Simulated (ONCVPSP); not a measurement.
Be (Z = 4): excitation energies, all-electron against ONCV

Be, optimised norm-conserving Vanderbilt (ONCV), made with ONCVPSP 4.0.1 (PBEsol, non-relativistic). Core [He], reference 2s1.5 (charge +0.5). Waves: 2s: rc 2.15 bohr, ncon 3, nbas 6, qcut 2.8 1/bohr, 1 projector; p scattering state at 0.23 Ha: rc 1.65 bohr, ncon 3, nbas 8, qcut 5.7 1/bohr, 3 projectors, debl 3.7 Ha; d scattering state at 0.08 Ha: rc 2.15 bohr, ncon 4, nbas 8, qcut 4.5 1/bohr, 1 projector. Local part: polynomial inside 1.30 bohr (lpopt 5, dvloc0 -1 Ha). Core correction: Teter function, fcfact 6, rcfact 1.4.

In the p channel the program set the typed energies aside and used 0.050, 3.750, 7.450 Ha.

Energies are relative to the spin-unpolarised reference configuration 2s1.5; without spin polarisation the order of configurations can differ from experiment.

```json
{"valence configuration": "2s2", "charge": "0", "ΔE all-electron (eV)": "-3.721", "error AE − PS (meV)": "+0.6"}
{"valence configuration": "2s1", "charge": "+1", "ΔE all-electron (eV)": "5.735", "error AE − PS (meV)": "+0.6"}
{"valence configuration": "2s1 2p1", "charge": "0", "ΔE all-electron (eV)": "-0.129", "error AE − PS (meV)": "+4.7"}
{"valence configuration": "2s0 2p2", "charge": "0", "ΔE all-electron (eV)": "3.487", "error AE − PS (meV)": "+6.1"}
```

Levels in the configuration 2s1 2p1:

| level | all-electron (eV) | pseudo (eV) |
| --- | --- | --- |
| 2s | -6.104 | -6.107 |
| 2p | -2.496 | -2.503 |

The ONCVPSP run behind this took 2.7 s of wall time on one thread (processor not recorded).
